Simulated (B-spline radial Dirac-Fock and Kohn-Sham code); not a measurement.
How core holes in Pu⁴⁺ decay

System: Pu⁴⁺, [Rn] 5f4.

The computed values come from a radial B-spline solver: a relativistic independent-particle model: LDA orbitals of the hole state, radiative multipoles to third order, Auger rates from the Coulomb interaction with a continuum orbital, Dirac-Fock energies.

Partial widths are in eV. Coster-Kronig decay leaves a hole in the same principal shell; its rates are the weakest part of the model, often 1.5 to 2.5 times too large and more for N holes. Holes without an open Auger channel, or with an unreliable SCF state, are not listed.

| hole | radiative | Auger | Coster-Kronig | total | fluorescence yield | lifetime (fs) |
| --- | --- | --- | --- | --- | --- | --- |
| 1s | 99.1 | 2.13 | 0 | 101 | 0.979 | 0.00651 |
| 2s | 2.75 | 2.27 | 11.6 | 16.6 | 0.166 | 0.0397 |
| 2p1/2 | 4.72 | 3.13 | 2.55 | 10.4 | 0.454 | 0.0633 |
| 2p3/2 | 3.96 | 4.70 | 0 | 8.66 | 0.457 | 0.0760 |
| 3s | 0.132 | 1.69 | 17.9 | 19.8 | 0.00670 | 0.0333 |
| 3p1/2 | 0.143 | 1.80 | 13.2 | 15.1 | 0.00944 | 0.0435 |
| 3p3/2 | 0.160 | 2.55 | 8.43 | 11.1 | 0.0143 | 0.0591 |
| 3d3/2 | 0.208 | 3.48 | 0.300 | 3.99 | 0.0521 | 0.165 |
| 3d5/2 | 0.192 | 3.73 | 0 | 3.93 | 0.0489 | 0.168 |
| 4s | 0.00799 | 0.470 | 10.0 | 10.5 | 0.000760 | 0.0627 |
| 4p1/2 | 0.00980 | 0.510 | 11.9 | 12.5 | 0.000787 | 0.0528 |
| 4p3/2 | 0.00690 | 0.581 | 7.88 | 8.47 | 0.000815 | 0.0777 |
| 4d3/2 | 0.00465 | 0.694 | 4.92 | 5.62 | 0.000827 | 0.117 |
| 4d5/2 | 0.00357 | 0.794 | 5.41 | 6.21 | 0.000574 | 0.106 |
| 4f5/2 | 0.000151 | 0.311 | 0 | 0.311 | 0.000485 | 2.12 |
| 4f7/2 | 0.000136 | 0.380 | 0 | 0.380 | 0.000359 | 1.73 |
